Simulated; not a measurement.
Task: Species: the plutonium ion Pu18+. Configuration: [Xe] 4f14 5d8 (the NIST ground configuration). Method: non-relativistic Kohn-Sham, TPSS, spin-polarised, spherical densities, point nucleus; open shells are filled with parallel spins first (spin-orbit coupling, left out, can overturn this in heavy ions); meta-GGA in the generalised Kohn-Sham scheme; relativity is left out, which matters for an element this heavy; computed with a radial shooting solver on a logarithmic mesh with Libxc functionals. Some entries of the table are withheld. Estimate them.

| orbital | occ. | eigenvalue (Ry) | <r> (bohr) | r(max) (bohr) |
|---|---|---|---|---|
| 1s down | 1 | -7751.293 | 0.01608 | 0.01068 |
| 1s up | 1 | -7751.292 | 0.01608 | 0.01068 |
| 2s up | 1 | -1371.809 | 0.06725 | 0.05773 |
| 2s down | 1 | -1371.767 | 0.06725 | 0.05773 |
| 2p up | 3 | -1328.700 | 0.05671 | 0.04468 |
| 2p down | 3 | -1328.668 | 0.05671 | 0.04468 |
| 3s up | 1 | -367.6996 | 0.1671 | 0.1558 |
| 3s down | 1 | -367.6848 | 0.1671 | 0.1558 |
| 3p up | 3 | -346.5966 | 0.1584 | 0.1459 |
| 3p down | 3 | -346.5810 | 0.1584 | 0.1459 |
| 3d up | 5 | -307.3313 | 0.1371 | 0.1137 |
| 3d down | 5 | -307.3015 | 0.1371 | 0.1137 |
| 4s up | 1 | -112.9609 | 0.3544 | 0.3384 |
| 4s down | 1 | -112.9424 | 0.3544 | 0.3384 |
| 4p up | 3 | -103.1288 | 0.3534 | 0.3349 |
| 4p down | 3 | -103.1052 | 0.3534 | 0.3349 |
| 4d up | 5 | -84.84046 | 0.3485 | 0.3219 |
| 4d down | 5 | -84.80522 | 0.3485 | 0.3220 |
| 4f up | 7 | -59.52409 | 0.3327 | (1) |
| 4f down | 7 | -59.48326 | 0.3325 | (2) |
| 5s up | 1 | -43.56881 | (3) | 0.6840 |
| 5s down | 1 | -43.37058 | (4) | 0.6834 |
| 5p up | 3 | -39.56432 | 0.7287 | 0.7005 |
| 5p down | 3 | -39.36497 | 0.7287 | 0.6999 |
| 5d up | 5 | -32.41446 | 0.7783 | 0.7371 |
| 5d down | 3 | -32.21807 | 0.7788 | 0.7369 |

Result: 
(1) 4f up r(max) (bohr): 0.2719
(2) 4f down r(max) (bohr): 0.2719
(3) 5s up <r> (bohr): 0.7072
(4) 5s down <r> (bohr): 0.7070

Run time: the calculation behind this took 0.21 s of wall time on one thread (processor not recorded).
